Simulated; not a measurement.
# Which is lower?

Two relaxed structures of CH$_{4}$BFSi, closed shell (PBE0-D4/def2-TZVP; forces vanish, vibrations not checked).

A:

B1  (-0.175, 1.373, -0.156)
C2  (0.323, 0.161, 0.579)
F3  (0.993, 0.257, 1.750)
Si4  (-0.013, -1.372, -0.170)
H5  (-0.758, 1.187, -1.186)
H6  (-0.004, 2.481, 0.257)
H7  (-0.748, -1.393, -1.445)
H8  (0.382, -2.693, 0.371)
(Å)

B:

B1  (0.680, 1.091, 1.239)
C2  (0.298, 0.020, 0.507)
F3  (-0.998, 1.486, -1.579)
Si4  (-0.010, -1.504, -0.134)
H5  (-0.539, 1.136, -0.829)
H6  (0.988, 2.053, 1.836)
H7  (-0.735, -1.736, -1.401)
H8  (0.416, -2.767, 0.510)
(Å)

Basis: def2-TZVPP; cores frozen in the correlated methods. B3LYP uses VWN-RPA correlation.

Task: Which structure is lower at CCSD(T), and by how much? (To be estimated.)

Result: The calculation gives: A, by 8.08 kcal/mol (electronic energy, against the other). By their contacts, A is CH₄BFSi ([BH2][C]([F])[SiH2]) and B is a complex of CH₃BSi ([BH][C][SiH2]) + HF.

All methods give the same order:

```
   method  E(B) − E(A) (kcal/mol)
   PBE-D4                   11.57
r2SCAN-D4                   11.32
  PBE0-D4                   12.27
 B3LYP-D4                    9.61
  wB97M-V                   10.55
       HF                   11.10
      MP2                    4.18
     CCSD                    9.16
  CCSD(T)                    8.08
```

No T1 diagnostic of these runs exceeds 0.015. The restricted Hartree–Fock reference is unstable towards an unrestricted one at one or more of these structures.

Labels in which every atom is bracketed show which atoms are joined, not bond orders.

For scale, one of the runs: CCSD(T)/def2-TZVPP, 191 basis functions, launched by `dft run in.yaml --threads 2 --pin off --events-out ev --progress --plain --max-ram 4352MiB`. Time: 57 s of wall clock on 2 CPU threads of an Arm Neoverse V2; the host was shared. Peak host memory: 2.1 GiB.
